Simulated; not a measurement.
`[F][GaH][CH2]S` + H₂O → `[OH][GaH][F]` + CH₃SH at 298.15 K and 1 bar (formal hydrolysis of a Ga–C bond).

Calculated with an electronic-structure code (gas phase, PBE0-D4/def2-TZVP geometries, no zero-point term in ΔE). CCSD(T)/CBS adds triple-zeta CCSD(T) − MP2 to the extrapolated MP2 energy (def2 sets, frozen cores). This one scheme is used for every species. For Ga outer-core shells are correlated without core-valence functions, which leaves a few kJ/mol of doubt a bond. Scalar relativity is left out up to krypton. Each species was taken in one conformer, which may not be the lowest. Close contacts that the SMILES don't draw, and that count in the energies: S···Ga 2.77 Å in `[F][GaH][CH2]S`.

```tsv
species	CCSD(T)/CBS energy (Eh)	H − E (kJ/mol)	S (J/(mol·K))
`[F][GaH][CH2]S`	-2462.00217	138.0	342.9
H₂O	-76.37941	66.4	188.7
`[OH][GaH][F]`	-2100.17635	72.9	288.6
CH₃SH	-438.22835	133.0	253.2
```

H − E and S are ideal-gas, rigid-rotor, harmonic terms from PBE0-D4/def2-TZVP, for one conformer and one mirror image of each species. 1 Eh = 2625.50 kJ/mol, R = 8.31446 J/(mol·K).

Task: By hand: ΔE, ΔH, ΔS and ΔG.

Result: ΔE = (-2100.17635) + (-438.22835) − (-2462.00217) − (-76.37941) = -0.02312 Eh = -60.7 kJ/mol. Δ(H − E) = 72.9 + 133.0 − 138.0 − 66.4 = 1.5, so ΔH = -59.2 kJ/mol. ΔS = 288.6 + 253.2 − 342.9 − 188.7 = 10.2 J/(mol·K). ΔG = -59.2 − 298.15 × (10.2)/1000 = -62.2 kJ/mol.

Task: By hand: the equilibrium constant, and the temperature at which ΔG would vanish if ΔH and ΔS stayed fixed.

Result: log₁₀ K = −ΔG/(RT ln 10) = 10.9. ΔH and −TΔS have one sign here, so there is no such temperature.

The number of gas molecules stays the same, so ΔS is small and ΔH decides. A doubt of 5 kJ/mol in ΔE shifts log₁₀ K by 0.9 here. Other conformers and mirror images would add mixing entropy, several J/(mol·K) or more a flexible species. These are equilibria of isolated gas molecules and say nothing of rates. Largest T1 diagnostic: 0.015 (customary marks: 0.02 for closed shells, 0.045 for open ones).

ΔS is within the doubt of such terms, so its sign, and with it that verdict, could turn.

Wall times of runs on species here (3 to 8 atoms): PBE0-D4/def2-TZVP relaxation (4 runs), 0.8 to 67 s each; PBE0-D4/def2-TZVP vibrational analysis (4 runs), 0.8 to 93 s each. They ran on 2 to 4 threads of Arm Neoverse V1 or Intel Xeon 6975P-C (where recorded). Some hosts were shared, so the times are rough. The program was a development build.
